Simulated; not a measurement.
CH$_{6}$GeN$_{2}$O (`[NH2][GeH]1[NH]C[O]1`), relaxed with RKS PBE-D4/def2-SVP from a rough embedded geometry. The force threshold is 0.03 eV/Å; the program also tests the step.

Charge 0, multiplicity 1.

Start:

```xyz
11

N     0.061    1.168    1.794
Ge   -0.748    0.418    0.364
N     0.094   -1.105   -0.146
C     0.618   -0.398   -1.406
O     0.050    0.939   -1.149
H    -0.144    0.538    2.673
H     1.120    1.052    1.679
H    -2.271    0.356    0.298
H    -0.685   -1.809   -0.500
H     0.219   -0.824   -2.302
H     1.685   -0.335   -1.307
```

By how much does the energy fall, and how many steps does the optimiser take? (An estimate is asked.)

The calculation gave: 78.51 kJ/mol, in 11 steps, 1 of them rejected.

Which bonds change most? (Estimate.)

The calculation gave: N3–H9 from 1.108 to 1.027 Å; N1–H6 from 1.101 to 1.021 Å; N3–C4 from 1.537 to 1.477 Å; Ge2–N3 from 1.814 to 1.874 Å.

Give the relaxed structure. (Estimate.)

The program gave:
```xyz
11

N     0.063    1.026    1.916
Ge   -0.623    0.333    0.393
N     0.204   -1.188   -0.323
C     0.542   -0.404   -1.528
O     0.186    0.929   -1.147
H    -0.540    1.214    2.719
H     1.026    0.812    2.179
H    -2.165    0.523    0.482
H    -0.307   -2.064   -0.486
H    -0.019   -0.734   -2.439
H     1.633   -0.447   -1.766
```
